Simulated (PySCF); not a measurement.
## What settings do to a single point of HgF2(C2H4)

The sound run of HgF2(C2H4) (singlet) uses PySCF 2.14.0, RKS B3LYP, Hg def2-SVP with ECP60, F def2-SVP, C def2-SVP, H def2-SVP; non-relativistic Hamiltonian with scalar-relativistic core potentials where named; density fitting; no spin-orbit coupling, grid (50, 194), threshold 1e-8 Eh and 55 cycles, at the relaxed geometry:

```xyz
9

Hg    0.1867    0.2789    0.0000
F     1.9733   -0.4755    0.0000
F    -1.5861    1.0703    0.0000
C    -1.4501   -2.5076    0.6689
C    -1.4501   -2.5076   -0.6689
H    -2.1677   -1.9057    1.2366
H    -0.7432   -3.1146    1.2446
H    -2.1677   -1.9057   -1.2366
H    -0.7432   -3.1146   -1.2446
```

There Hg1 has a Mulliken charge of 0.77 e and the dipole about the centre of mass is 1.11 D. Each run below changes one thing and starts from free metal ions and neutral atoms unless it says otherwise; with 55 cycles, smearing, a level shift and second-order steps follow where DIIS fails, and their cycles count. Energy shifts count from the sound run.

| change | outcome | cycles | energy shift (eV) | largest force component (eV/Å) | charge on Hg1 (e) | dipole about the centre of mass (D) |
| --- | --- | --- | --- | --- | --- | --- |
| start from the bare core Hamiltonian, limit 98 cycles | converged | 19 | 0.0000 | 0.02 | 0.77 | 1.11 |
| grid (30, 86) | converged | 12 | 0.0826 | 0.45 | 0.77 | 1.12 |

(1) One further run converged with energy shift (eV) 0.97, largest force component (eV/Å) 3.33, charge on Hg1 (e) 0.78, dipole about the centre of mass (D) 1.06. Which change was it?
A. threshold 1e-06
B. all coordinates × 0.94
C. H9 put 0.5 Å from Hg1, limit 87 cycles

(2) And the other changes listed?

Forces carry noise of the integration grid, about 0.01 to 0.03 eV/Å.

Some metal–ligand contacts ended over 25 % longer than in the template from which the work began, so those ligands are loosely bound or lost. A frequency check found unstable modes (1, the lowest at -34 cm⁻¹), so the relaxed geometry is a saddle point, or these are noise.

Results:

(1) B.

(2) 
```
                                change        outcome  cycles  energy shift (eV)  largest force component (eV/Å)  charge on Hg1 (e)  dipole about the centre of mass (D)
H9 put 0.5 Å from Hg1, limit 87 cycles  not converged      19                  –                               –                  –                                    –
                       threshold 1e-06      converged      11             0.0000                            0.02               0.77                                 1.11
```

Timing: 7 timed runs behind this (inputs of 9 atoms; 1 unconverged or failed) lasted 3 to 41 s of wall time each (median 4.2 s), on 2 threads of Arm Neoverse V1. The hosts were shared with other jobs.
